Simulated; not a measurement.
Reaction (ligand exchange at the Si–S bond): `[SiH3]S[CH2][GeH3]` + `N[SiH](Cl)Cl` → `[SiH3]N[SiH](Cl)Cl` + `S[CH2][GeH3]`

Computed with an electronic-structure code on PBE0-D4/def2-TZVP structures; ΔE is electronic, products minus reactants. CCSD(T)/CBS adds triple-zeta CCSD(T) − MP2 to the extrapolated MP2 energy (def2 sets, frozen cores). For Ge outer-core shells are correlated without core-valence functions, which leaves a few kJ/mol of doubt a bond. Scalar relativity is left out up to krypton. Each species was taken in one conformer, which may not be the lowest.

```
             species  CCSD(T)/CBS(def2) energy (Eh)
`[SiH3]S[CH2][GeH3]`                    -2805.83640
      `N[SiH](Cl)Cl`                    -1265.28357
`[SiH3]N[SiH](Cl)Cl`                    -1555.58428
      `S[CH2][GeH3]`                    -2515.53503
```

(1) Work out ΔE.

Largest T1 diagnostic among the species: 0.011.

Answers

(1) ΔE = (-1555.58428) + (-2515.53503) − (-2805.83640) − (-1265.28357) = 0.00066 Eh = +0.02 eV.

In def2-TZVPP, CCSD(T) changes the Hartree–Fock value by +0.05 eV (the triples alone add +0.02 eV) and MP2 changes it by +0.08 eV. At CCSD(T), def2-SVP lies −0.08 eV from the extrapolated value and def2-TZVPP −0.03 eV. Leaving LDA and LC-ωPBE aside and taking each functional with its dispersion term where it has one, the values, not all of them listed here, spread over 0.14 eV, from CAM-B3LYP-D4 to revPBE-D4. LDA lies −0.04 eV from PBE without D4.

Wall times of runs on species here (7 to 12 atoms): revPBE-D4/def2-TZVPP single point (4 runs), 1.8 to 3 s each; PBE0-D4/def2-TZVPP single point (4 runs), 2.8 to 4.6 s each; B3LYP-D4/def2-TZVPP single point (4 runs), 3.9 to 7 s each; PBE0-D4/def2-TZVP vibrational analysis (4 runs), 90 s to 3.5 min each. They ran on 2 to 4 threads of various AMD EPYC and Arm Neoverse processors (where recorded). Some hosts were shared, so the times are rough. The program was a development build.
